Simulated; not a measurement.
The numbers below are computed, except where a source is named.
Species: Gd39+. Configuration: [Ne] 3s2 3p5 3d7 4f1 (not the ground configuration).

Code: a radial shooting solver on a logarithmic mesh with Libxc functionals. Model: scalar-relativistic Kohn-Sham, r2SCAN, spin-unpolarised, spherical densities, finite nucleus; meta-GGA in the generalised Kohn-Sham scheme; Fermi nuclear charge, rms radius 5.1569 fm.

Energy parts (eV):
part                      energy
total                 -275759.24
kinetic                297980.14
electron-nucleus      -620367.04
Hartree                 51472.26
exchange-correlation    -4844.60

Orbitals (lengths in bohr, moments of r in powers of bohr; r(90%) holds 90 % of the orbital's charge):
| orbital | occ. | eigenvalue (eV) | <1/r> | r(90%) |
|---|---|---|---|---|
| 1s | 2 | -52155.81 | 71.65 | 0.0396 |
| 2s | 2 | -10223.11 | 16.72 | 0.143 |
| 2p | 6 | -9316.855 | 15.59 | 0.133 |
| 3s | 2 | -3567.641 | 6.399 | 0.342 |
| 3p | 5 | -3284.438 | 6.040 | 0.343 |
| 3d | 7 | -2939.843 | 5.747 | 0.318 |
| 4f | 1 | -1388.625 | 2.725 | 0.613 |

The highest occupied level is 4f at -1388.6 eV. The electron density at the nucleus is 6.56e+05 e/bohr^3 (large components only).

Cost: the calculation behind this took 0.08 s of wall time on one thread (processor not recorded).
